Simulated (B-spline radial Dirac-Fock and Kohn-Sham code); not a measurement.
# Elastic scattering of 908 eV electrons by neutral roentgenium

Model: relativistic (Dirac) partial waves in the static field of the Dirac-Fock atom with Furness-McCarthy exchange, without polarisation or absorption potentials. Program: a radial B-spline solver.

Input file task.json (cfg lists n, l and occupation; rrms is the nuclear radius in fm):

```json
{"items": [{
  "Z": 111,
  "q": 0,
  "cfg": [[1, 0, 2], [2, 0, 2], [2, 1, 6], [3, 0, 2], [3, 1, 6], [3, 2, 10], [4, 0, 2], [4, 1, 6], [4, 2, 10], [4, 3, 14], [5, 0, 2], [5, 1, 6], [5, 2, 10], [5, 3, 14], [6, 0, 2], [6, 1, 6], [6, 2, 10], [7, 0, 1]],
  "A": 282,
  "rrms": 6.0522,
  "do": "elastic",
  "energies": [[908.0, 0]],
  "theta": [0, 10, 20, 30, 40, 50, 60, 70, 80, 90, 100, 110, 120, 130, 140, 150, 160, 170, 180]
}]}
```

Command: `python xray2_run.py task.json out`

```
θ (°)  dσ/dΩ (Å²/sr)  Sherman function
    0           34.0             0.000
   10           5.93             0.001
   20          0.850             0.033
   30          0.332            -0.010
   40         0.0864            -0.211
   50          0.109             0.051
   60          0.135             0.212
   70         0.0439             0.444
   80        0.00716            -0.907
   90         0.0857            -0.223
  100          0.115            -0.109
  110         0.0390            -0.096
  120        0.00628            -0.579
  130         0.0669            -0.104
  140         0.0791            -0.073
  150         0.0106            -0.129
  160         0.0394             0.032
  170          0.224             0.005
  180          0.340             0.000
```

The total elastic cross section is 3.11 Å², the first transport cross section 0.836 Å² and the second, weighted with (3/2) sin²θ, 0.979 Å². The mean deflection is ⟨1 − cos θ⟩ = 0.269, and 13 % of the collisions scatter beyond 90°.

On this grid of angles the cross section has minima near 40°, 80°, 120°, 150°, from interference among the few low partial waves with large phase shifts.

Phase shifts modulo π (rad) for κ = −1 to −5: 0.844, 1.400, -0.875, -0.097, 0.738.

Values without a named source are computed, but for edge energies of neutral atoms, which are taken from tables.
